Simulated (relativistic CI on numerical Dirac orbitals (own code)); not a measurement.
## Energy levels of Lr11+

These numbers are calculated, not measured: Dirac-Coulomb-Breit CI, orbitals from a KLI potential per configuration, QED by a radiative potential, unscaled Slater integrals (own radial code, finite nucleus).

CI space (outside the closed core [Xe] 4f14 5d10 6p6): 5f⁶6s², 5f⁸, 5f⁷6s, 5f⁵6s²7s, 5f⁴6s²7s², 5f⁵6s²8s, 5f⁶7s². Levels of other configurations are missing.

The lowest level is 5f⁶6s² ⁵D0, with 45 % of that term; Hund's rules for 5f⁶6s² give ⁷F with J = 0, of which the calculation keeps J, while another term leads.

```
No.  Configuration  Term   J  E (cm⁻¹)   %  Landé g  Lifetime (s)
  1         5f⁶6s²    ⁵D   0       0.0  45                       
  2         5f⁶6s²    ⁷F   1   14045.6  47    1.497      6.67e-03
  3         5f⁶6s²    ⁷F   2   24529.8  64    1.453      1.13e-02
  4         5f⁶6s²    ⁷F   3   31868.6  69    1.423      3.10e-02
  5         5f⁶6s²    ⁷F   4   37296.3  65    1.402      8.56e-02
  6         5f⁶6s²    ⁵G   6   38327.5  26    1.207              
  7         5f⁶6s²    ⁷F   0   39098.2  60               9.88e-04
  8         5f⁶6s²    ⁷F   5   40683.9  54    1.372      4.17e-01
  9         5f⁶6s²    ⁷F   6   50956.9  28    1.060      7.83e-03
 10         5f⁶6s²    ⁷F   1   52340.4  38    1.378      1.35e-03
 11         5f⁶6s²    ³F   2   55416.2  32    0.866      1.82e-03
 12         5f⁶6s²    ³G   3   58386.4  25    0.918      2.48e-03
 13         5f⁶6s²    ³I   5   62012.1  20    1.019      3.00e-03
 14         5f⁶6s²    ³H   4   62193.8  19    0.978      3.01e-03
 15         5f⁶6s²    ⁵L   7   62201.9  45    1.010      5.55e-03
 16         5f⁶6s²    ⁵D   2   62996.6  51    1.298      2.23e-03
 17         5f⁶6s²    ⁵L   6   68858.1  27    1.091      3.16e-03
 18         5f⁶6s²    ⁵D   3   69480.6  27    1.149      1.36e-02
 19         5f⁶6s²    ⁵L   8   69789.8  47    1.048      6.63e-02
 20         5f⁶6s²    ³M  10   70453.8  34    1.081              
 21         5f⁶6s²    ⁵H   4   70824.1  26    1.091      1.01e-02
 22         5f⁶6s²    ⁵G   5   70880.4  16    1.075      4.44e-03
 23         5f⁶6s²    ⁵G   2   72905.1  35    1.091      1.71e-03
 24         5f⁶6s²    ⁵L   9   74413.9  50    1.088      2.32e-01
 25         5f⁶6s²    ⁵D   3   76665.6  26    1.174      1.29e-03
 26         5f⁶6s²    ⁵D   0   77139.0  63               1.12e-03
 27         5f⁶6s²    ⁵H   4   77152.8  26    0.971      7.95e-03
 28         5f⁶6s²    ⁵H   7   77742.7  28    1.114      6.50e-03
 29         5f⁶6s²    ⁵I   5   78470.8  29    1.058      5.97e-03
 30         5f⁶6s²    ⁵K   6   78620.7  28    1.067      2.98e-03
 31         5f⁶6s²    ⁵G   3   80380.0  30    0.974      1.21e-03
 32         5f⁶6s²    ⁵G   4   80754.8  26    1.025      2.05e-03
 33         5f⁶6s²    ⁵K   5   81451.9  35    1.008      1.94e-03
 34         5f⁶6s²    ⁵F   1   82310.0  49    0.542      7.51e-04
 35         5f⁶6s²    ⁵I   6   83213.5  24    1.066      6.44e-02
 36         5f⁶6s²    ⁵K   8   83475.3  24    1.045      1.46e-02
 37         5f⁶6s²    ⁵K   7   85873.9  29    1.079      1.59e-02
 38         5f⁶6s²    ⁵G   2   86066.5  56    0.666      1.31e-03
 39         5f⁶6s²    ³I   6   86586.4  20    1.077      2.53e-03
 40         5f⁶6s²    ³F   4   86704.8  31    1.154      1.31e-03
 41         5f⁶6s²    ⁵I   8   87208.4  45    1.151      1.40e-02
 42         5f⁶6s²    ⁵P   2   87805.6  21    1.171      3.60e-03
 43         5f⁶6s²    ⁵H   3   89333.6  31    0.946      2.05e-03
 44         5f⁶6s²    ³O  10   89379.2  43    1.039      4.64e-03
 45         5f⁶6s²    ³H   5   90794.2  33    1.066      2.44e-03
 46         5f⁶6s²    ⁵P   3   91245.4  20    1.206      3.73e-03
 47         5f⁶6s²    ⁵H   4   93199.4  26    1.083      2.73e-03
 48         5f⁶6s²    ⁵H   6   93445.7  31    1.092      3.94e-03
 49         5f⁶6s²    ⁵F   5   94253.9  29    1.150      1.65e-03
 50         5f⁶6s²    ³N   9   94463.4  38    1.013      4.91e-03
 51         5f⁶6s²    ³P   1   94490.3  44    1.328      1.42e-03
 52         5f⁶6s²    ⁵G   6   95021.6  31    1.091      1.24e-03
 53         5f⁶6s²    ³M   8   95804.1  41    1.013      2.45e-03
 54         5f⁶6s²    ³I   7   97122.6  22    1.095      3.64e-03
 55         5f⁶6s²    ⁵D   4   97886.4  42    1.289      3.48e-03
 56         5f⁶6s²    ³O  11   98037.9  69    1.032      7.97e-03
 57         5f⁶6s²    ⁵G   5   98151.1  29    1.070      2.93e-03
 58         5f⁶6s²    ⁵P   1   98523.0  39    1.528      1.20e-03
 59         5f⁶6s²    ⁵I   7   99980.1  25    1.116      4.89e-03
 60         5f⁶6s²    ³O  12  100608.1  61    1.049      5.59e+00
 61         5f⁶6s²    ⁵H   3  100984.5  23    0.960      1.52e-03
 62         5f⁶6s²    ⁵K   9  101170.3  47    1.109      2.77e-03
 63         5f⁶6s²    ³H   4  101610.1  36    1.041      3.31e-03
 64         5f⁶6s²    ³K   6  103615.4  36    0.994      2.60e-03
 65         5f⁶6s²    ³H   4  103896.9  23    1.010      1.72e-03
 66         5f⁶6s²    ³K   7  104580.5  39    1.071      2.30e-03
 67         5f⁶6s²    ⁵D   2  104894.6  23    1.095      1.32e-03
 68         5f⁶6s²    ³H   5  105055.6  25    1.008      3.57e-03
 69         5f⁶6s²    ³M   8  105366.2  53    0.997      3.38e-03
 70         5f⁶6s²    ⁵D   0  106229.9  52               8.57e-04
```

Energies count from the lowest computed level; lifetimes are radiative, by E1, M1, E2, M2 decay to levels of this space only; some are left blank where a channel outside the calculation adds to the decay or the decay crosses a small, uncertain gap.

The mean weight of the leading LS term, summed over parents, in these 70 levels is 36 %, and that of the leading jj configuration (from the same eigenvectors) 63 %, so jj coupling describes them better and the LS labels are nominal.

At this charge energies of transitions that change n are usually good to better than 1 %, and those within a shell (Δn = 0) to a few per cent. Terms inside the open d or f shell come out 10 to 20 % too wide with unscaled integrals. Levels and lines within the n = 5 or 6 shells can be off by up to 10 % or somewhat more, and those that change n by about 2 %, since core polarisation is missing.

LS names give the leading component of a level, which can be under half, so a name can repeat, a term be missing and a line seem to break the LS rules.

Run time: the run behind this took 1.4 s of wall time on one thread (processor not recorded).
